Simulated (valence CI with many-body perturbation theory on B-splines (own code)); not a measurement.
## Level structure of Ra56+

Level of theory: valence CI with perturbative core correlation (CI+MBPT): four valence electrons over a frozen Dirac-Fock core [Ar] 3d10, radial functions for each j: 11 s, 11 p, 10 d, 8 f, 5 g, 2 h, with the one-electron correlation potential Σ1, the two-electron term Σ2, the three-electron term Σ3, Breit, model QED; selected CI, second order for the rest, scaled by the run's own slope (own B-spline code, finite nucleus).

No measured spectrum was set against this ion. As an estimate, large intervals hold to a few tenths of a per cent, small ones and those within an open d or f shell to about a per cent. Among the levels kept, up to 450 cm⁻¹ of a level comes from second order outside the variational space, and about a tenth of that is noise between levels of different J, which matters for small intervals.

Levels 136 to 180 of 184, with energies above the lowest level, (4s^2 4p1/2^2) J=0. "Leading %" is the weight of the configuration and term that name the level; weights of strongly mixed levels are sums over their largest components and can fall short. In the jj column 3d3/2^4 stands for four electrons in 3d with j = 3/2. Lifetimes count E1, E2, E3, M1 and M2 decay at the calculated energies, and are blank where another channel may lead or the interval is too uncertain; long ones can be off by a factor of two.

```csv
No.,Configuration,Term,J,E (Ry),Leading %,g,Lifetime,Leading jj
136,4s4p²4d,⁵F,5,81.345,60,1.313,1.33 ps,4s 4p3/2^2 4d5/2 (99 %)
137,4s4p²4f,⁵D°,3,81.366,31,1.188,578 fs,4s 4p1/2 4p3/2 4f5/2 (50 %)
138,4s4p²4f,³G°,5,81.432,40,1.216,1.11 ps,4s 4p1/2 4p3/2 4f5/2 (46 %)
139,4s4p²4f,⁵D°,1,81.459,24,1.050,586 fs,4s 4p1/2 4p3/2 4f5/2 (71 %)
140,4s4p²4f,³F°,3,81.463,21,1.088,625 fs,4s 4p1/2 4p3/2 4f7/2 (49 %)
141,4s4p²4d,³F,4,81.549,53,1.305,866 fs,4s 4p3/2^2 4d5/2 (96 %)
142,4s4p²4f,³P°,0,81.613,58,,1.38 ps,4s 4p1/2 4p3/2 4f5/2 (96 %)
143,4s4p²4f,³D°,2,81.617,23,1.087,379 fs,4s 4p1/2 4p3/2 4f5/2 (52 %)
144,4s4p²4f,³P°,1,81.813,17,1.170,243 fs,4s 4p1/2 4d3/2 4d5/2 (62 %)
145,4s4p4d²,⁵D°,4,81.824,23,1.208,474 fs,4s 4p1/2 4p3/2 4f5/2 (43 %)
146,4s4p²4f,³G°,3,81.876,55,0.974,431 fs,4s 4p1/2 4p3/2 4f5/2 (73 %)
147,4s4p²4f,³D°,2,81.944,21,1.053,970 fs,4s 4p1/2 4p3/2 4f7/2 (74 %)
148,4s4p²4f,³H°,6,82.014,60,1.223,2.72 ps,4s 4p1/2 4p3/2 4f7/2 (98 %)
149,4s4p²4f,³F°,4,82.024,28,1.142,1.01 ps,4s 4p1/2 4p3/2 4f7/2 (71 %)
150,4s4p²4f,³G°,5,82.240,43,1.182,1.86 ps,4s 4p1/2 4p3/2 4f7/2 (57 %)
151,4s4p²4f,³F°,2,82.345,61,0.772,348 fs,4s 4p1/2 4p3/2 4f5/2 (90 %)
152,4s4p²4f,³F°,2,82.470,33,0.962,391 fs,4s 4p1/2 4p3/2 4f5/2 (57 %)
153,4s4p²4f,³H°,4,82.502,26,1.050,584 fs,4s 4p1/2 4p3/2 4f5/2 (50 %)
154,4s4p²4f,¹F°,3,82.506,45,1.057,1.30 ps,4s 4p1/2 4p3/2 4f7/2 (76 %)
155,4s4p²4d,³P,0,82.684,59,,498 fs,4s 4p3/2^2 4d5/2 (80 %)
156,4s4p²4f,³D°,1,82.777,57,0.816,412 fs,4s 4p1/2 4p3/2 4f5/2 (79 %)
157,4s4p²4d,³P,1,82.829,39,1.498,443 fs,4s 4p3/2^2 4d5/2 (97 %)
158,4s4p²4d,³D,3,82.905,47,1.230,590 fs,4s 4p3/2^2 4d5/2 (96 %)
159,4s4p²4f,¹D°,2,82.930,46,0.977,1.18 ps,4s 4p1/2 4p3/2 4f7/2 (78 %)
160,4s4p²4f,³D°,3,82.966,49,1.145,365 fs,4s 4p1/2 4p3/2 4f7/2 (54 %)
161,4s4p²4f,¹P°,1,83.117,47,0.906,1.26 ps,4s 4p1/2 4p3/2 4f7/2 (73 %)
162,4s4p²4f,¹G°,4,83.219,32,1.073,569 fs,4s 4p1/2 4p3/2 4f7/2 (71 %)
163,4s4p²4f,¹H°,5,83.301,36,1.086,569 fs,4s 4p1/2 4p3/2 4f7/2 (90 %)
164,4s4p²4f,³F°,4,83.384,37,1.163,400 fs,4s 4p1/2 4p3/2 4f7/2 (85 %)
165,4s4p²4f,³P°,2,83.402,23,1.274,529 fs,4s 4p1/2 4p3/2 4f7/2 (59 %)
166,4s4p²4f,³G°,3,83.403,17,1.057,351 fs,4s 4p1/2 4p3/2 4f5/2 (32 %)
167,4s4p²4d,³D,3,83.489,73,1.275,331 fs,4s 4p3/2^2 4d5/2 (98 %)
168,4s4p²4f,³F°,3,83.667,23,1.144,409 fs,4s 4p1/2 4p3/2 4f7/2 (70 %)
169,4s4p²4d,³F,4,83.748,62,1.178,235 fs,4s 4p3/2^2 4d5/2 (98 %)
170,4s4p²4d,³D,2,83.839,34,1.235,477 fs,4s 4p3/2^2 4d5/2 (93 %)
171,4s4p4d²,³F°,4,83.938,17,1.222,486 fs,4s 4p1/2 4d5/2^2 (60 %)
172,4s4p²4f,³P°,2,84.160,14,1.242,604 fs,4s 4p1/2 4d5/2^2 (61 %)
173,4s4p²4d,¹D,2,84.291,40,1.145,343 fs,4s 4p3/2^2 4d5/2 (97 %)
174,4s4p4d²,⁵G°,5,84.342,15,1.172,685 fs,4s 4p1/2 4d5/2^2 (69 %)
175,4s4p²4d,³D,3,84.489,49,1.262,231 fs,4s 4p3/2^2 4d5/2 (94 %)
176,4s4p4d²,³F°,3,84.697,20,1.170,579 fs,4s 4p1/2 4d5/2^2 (69 %)
177,4s4p4d²,³P°,0,84.772,75,,766 fs,4s 4p1/2 4d5/2^2 (96 %)
178,4s4p²4d,¹P,1,84.940,35,1.069,212 fs,4s 4p3/2^2 4d5/2 (95 %)
179,4s4p4d²,³F°,2,85.033,22,1.069,663 fs,4s 4p1/2 4d5/2^2 (85 %)
180,4s4p4d²,³G°,4,85.131,19,1.050,549 fs,4s 4p1/2 4d5/2^2 (73 %)
```

Where two levels of one J and parity lie close, their mixing, g and order are uncertain.

Run time: the calculation behind this took 2.5 min (wall time) on one thread of Arm Neoverse V1. The host was shared, so the time is rough.
